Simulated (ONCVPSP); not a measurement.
# Pseudopotential generation for astatine: ONCV, PBEsol, scalar-relativistic.

ONCVPSP 4.0.1 input, shortened (lines: element, Z, core and valence counts, functional; n l f; lmax; l rc ep ncon nbas qcut; lloc lpopt rc5 dvloc0; l nproj debl; icmod fcfact rcfact), PBEsol, scalar-relativistic:

```
  At 85.00   13    2  -116133      upf
    1    0    2.00
    2    0    2.00
    2    1    6.00
    3    0    2.00
    3    1    6.00
    3    2   10.00
    4    0    2.00
    4    1    6.00
    4    2   10.00
    4    3   14.00
    5    0    2.00
    5    1    6.00
    5    2   10.00
    6    0    2.00
    6    1    4.00
    1
    0    1.85    0.00    4    6    2.90
    1    2.05    0.00    4    7    3.20
    0    5    1.85    0.00
    0    0    1.40
    1    2    0.90
    1    0.55    0.00
```

All-electron outer shells of the reference configuration (PBEsol, scalar-relativistic, ld1.x):

| shell | level (eV) | outermost node (bohr) | outermost maximum (bohr) |
| --- | --- | --- | --- |
| 5p | -125.79 | 0.46 | 0.81 |
| 5d | -48.57 | 0.49 | 0.97 |
| 6s | -27.95 | 0.93 | 1.70 |
| 6p | -14.51 | 1.07 | 2.13 |

Q: Estimate the cutoffs (Ha) at which the residual kinetic energy of the hardest occupied pseudo-wave falls to 1 and 0.1 mHa per electron.

A: 19 Ha and 30 Ha.

Q: Does the potential have ghost states?

A: No bound ghost flagged; GHOST(+) flagged for p at 428.6 eV.

Q: Tests: 6s2 6p5; 6s2 6p3; 6s2 6p2; 6s2 6p4.5. Which has the largest error in its energy relative to the reference configuration, and how large is it?

A: 6s2 6p2, with -91 meV (all-electron minus pseudo) on +46.45 eV.

The ONCVPSP run behind this took 4 s on one thread (processor not recorded).
